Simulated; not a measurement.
Species: Fm V. Configuration: [Hg] 5f10 6p5.5 6d0.5 (fractional occupations, a model configuration). Method: Dirac Kohn-Sham, PBE, spin-unpolarised, spherical densities, finite nucleus; open shells fill j = l - 1/2 first; Fermi nuclear charge, rms radius 5.89 fm (estimated from 0.836 A^(1/3) + 0.57 fm); computed with a radial shooting solver on a logarithmic mesh with Libxc functionals.

Normalised radial functions P(r) = r R(r) (large component), r in bohr:

```
   r/bohr * 5d5/2, o 6p3/2 (the largest magnitude, 1.35, reaches the edge; | marks zero, & curves that meet)
0.0005021                             &
0.0006805                             &
0.0009223                             &
  0.00124                             &
 0.001681                             &
 0.002278                             &
 0.003087                             &
 0.004183                             &
 0.005624                             *o
 0.007623                             *o
  0.01033                             * o
    0.014                             |*o
  0.01898                             |* o
  0.02572                             |  *o
  0.03457                             |  o *
  0.04686                             | o    *
  0.06351                            o|         *
  0.08607                         o   |          *
   0.1166                         o   |     *
   0.1568                         *   o
   0.2125               *             |     o
    0.288                *            |     o
   0.3904                          o  | *
   0.5291                   o         |                    *
   0.7113                         o   |                          *
    0.964                             |         o        *
    1.307                             |       *          o
    1.771                             | *             o
      2.4                             *       o
    3.226                             *  o
    4.373                             &
    5.926                             &
```

5d5/2: eigenvalue -179.40 eV, 2 radial nodes at r = 0.142, 0.379 bohr, <r> = 0.752 bohr, 90 % of the charge inside 1.09 bohr. 6p3/2: eigenvalue -64.304 eV, 4 radial nodes at r = 0.0561, 0.157, 0.354, 0.784 bohr, <r> = 1.56 bohr, 90 % of the charge inside 2.24 bohr.

Timing: the calculation behind this took 0.19 s of wall time on one thread (processor not recorded).
